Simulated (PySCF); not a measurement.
Members of one series of related molecules.

All values: CAM-B3LYP/def2-SVPD (PySCF) at GFN2-xTB geometries, gas phase, one conformer each. Core orbitals are frozen in the response; Δα² is half the sum of the squared differences of the principal polarisabilities.

(1) Rank by HOMO energy, lowest first.
A. `C=Cc1cpccn1`
B. `FC(F)(F)C1=NC=CP=C1`
C. `Cc1cpc(C=O)cn1`
D. `c1nc(cpc1)C#N`
E. `n1ccpcc1C`

(2) Rank by mean static polarisability, lowest first.
A. `FC(F)(F)c1cpccn1`
B. `N#Cc1cpccn1`
C. `C=CC1=NC=CP=C1`

(3) Rank by dipole moment, lowest first.
A. `n1c(C)cpc(c1)Cl`
B. `FC(F)(F)C1=NC=CP=C1`
C. `Cc1cpccn1`
D. `N#Cc1cpccn1`
E. `[CH2:1]=[CH:2][c:3]1[cH:4][p:5][cH:6][cH:7][n:8]1` with C1–C2–C3–C4 180°
F. `[CH3:1][c:2]1[cH:3][p:4][c:5]([CH:6]=[O:7])[cH:8][n:9]1` with P4–C5–C6–O7 0°

Answers

(1) D (-9.65 eV), B (-9.52 eV), C (-9.09 eV), E (-8.73 eV), A (-8.32 eV).

(2) A (12.98 Å³), B (13.39 Å³), C (15.25 Å³).

(3) E (0.41 D), C (0.67 D), A (2.04 D), F (3.09 D), B (3.59 D), D (4.96 D).

All values together:

```tsv
SMILES	change	formula	μ (D)	HOMO (eV)	LUMO (eV)	α (Å³)	Δα (Å³)	electrons	α per electron (Å³)
Cc1cpccn1	parent	C5H6NP	0.67	-8.73	-0.87	12.87	7.04	58	0.222
Cc1cpc(C=O)cn1	H replaced by CHO	C6H6NOP	3.09	-9.09	-1.79	15.41	10.51	72	0.214
Cc1cpc(Cl)cn1	H replaced by Cl	C5H5ClNP	2.04	-8.64	-1.24	15.19	9.81	74	0.205
C=Cc1cpccn1	CH3 replaced by vinyl	C6H6NP	0.41	-8.32	-1.11	15.25	11.16	64	0.238
Cc1cpc(F)cn1	H replaced by F	C5H5FNP	2.03	-8.83	-1.18	12.99	7.31	66	0.197
N#Cc1cpccn1	CH3 replaced by CN	C5H3N2P	4.96	-9.65	-1.77	13.39	9.24	62	0.216
FC(F)(F)c1cpccn1	CH3 replaced by CF3	C5H3F3NP	3.59	-9.52	-1.54	12.98	6.66	82	0.158
```

Conformers: `[CH3:1][c:2]1[cH:3][p:4][c:5]([CH:6]=[O:7])[cH:8][n:9]1` with P4–C5–C6–O7 0°; `[CH2:1]=[CH:2][c:3]1[cH:4][p:5][cH:6][cH:7][n:8]1` with C1–C2–C3–C4 180°.

Task: Give the shifts from the parent, `Cc1cpccn1`.

Result: 
```tsv
SMILES	change in μ (D)	change in HOMO (eV)	change in LUMO (eV)	change in mean α (Å³)
Cc1cpc(C=O)cn1	+2.42	-0.36	-0.92	+2.54
Cc1cpc(Cl)cn1	+1.37	+0.09	-0.37	+2.32
C=Cc1cpccn1	-0.26	+0.41	-0.24	+2.38
Cc1cpc(F)cn1	+1.36	-0.10	-0.31	+0.12
N#Cc1cpccn1	+4.29	-0.92	-0.90	+0.52
FC(F)(F)c1cpccn1	+2.92	-0.79	-0.67	+0.11
```

Task: How closely does the mean polarisability follow the number of electrons in this set?

Result: The correlation coefficient is 0.18; α per electron runs from 0.158 to 0.238 Å³.

Timing: 7 timed runs behind this (TDDFT CAM-B3LYP/def2-SVPD; inputs of 11 to 15 atoms) took 27 s to 3 min of wall time each (median 1.8 min), on one thread of Arm Neoverse V1 or Intel Xeon Platinum 8488C (where recorded). Some hosts were shared, so the times are rough.
